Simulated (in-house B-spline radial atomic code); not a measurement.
A run on Cm that did not converge. Method: Dirac-Kohn-Sham wB97X, spherical fractional occupations, Fermi nucleus of rms radius 5.81532 fm; computed with an all-electron radial atomic-structure program (B-spline basis).

Command:
```bash
python run_scf.py task.json out
```
Settings (nuclear radius in fm, mass in u):
```
Z                96
configuration    [Rn] 5f7 6d1 7s2
hamiltonian      dirac
method           wb97x
spin_polarised   False
nucleus          fermi
rms_radius       5.81532
atomic_mass      247.07035
speed_of_light   137.035999084
```

First and last ten iterations of the last attempt (damped for 15 steps, keeping 80 % of the old Fock matrix, then DIIS):
```
 iter        energy (Eh)    residual
    1      -31316.587822    1.93e+00
    2      -31327.755135    5.76e-01
    3      -31332.714398    4.00e-01
    4      -31335.433105    2.65e-01
    5      -31336.896410    1.81e-01
    6      -31337.670503    1.22e-01
    7      -31338.074810    8.96e-02
    8      -31338.285427    6.59e-02
    9      -31338.396546    5.14e-02
   10      -31338.456859    3.93e-02
  111      -31338.541701    1.89e-04
  112      -31338.541631    2.85e-04
  113      -31338.541725    4.74e-04
  114      -31338.524669    5.21e-03
  115      -31338.523881    5.33e-03
  116      -31338.511476    6.87e-03
  117      -31338.541712    5.32e-04
  118      -31338.541713    5.27e-04
  119      -31338.541706    4.79e-04
  120      -31338.540254    1.03e-03
 not converged after 120 iterations
```

The smallest residual met was 1.1e-04; the threshold is about 1e-06. No energy from this run should be used. Time taken, with all properties: 3.7 min on 1 thread of Arm Neoverse V1, on a shared host.
